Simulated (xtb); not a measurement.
xtb was given this input:
```
$ xtb mol.xyz --gfn 0 --uhf 2 --etemp 5000 --json

# file mol.xyz
9

C      1.58710000    -0.09640000     0.02730000
Te     0.06580000     0.68660000    -1.30570000
C     -1.58550000     0.10180000    -0.03050000
H      2.04770000    -0.97560000    -0.40480000
H      2.34410000     0.65480000     0.20250000
H      1.12590000    -0.36030000     0.96760000
H     -1.21530000    -0.55540000     0.74240000
H     -2.32110000    -0.42430000    -0.62090000
H     -2.04860000     0.96880000     0.42210000
```

What does this run give for the partial charges in atom order, total energy (a free energy at this electronic temperature)?


```
Property                                                                                                                                   Value
-----------------------------------------------------------  -----------------------------------------------------------------------------------
partial charges in atom order                                C1 -0.36, Te2 -0.02, C3 -0.36, H4 0.12, H5 0.12, H6 0.12, H7 0.12, H8 0.12, H9 0.12
total energy (a free energy at this electronic temperature)                                                                          -10.6015 Eh
```
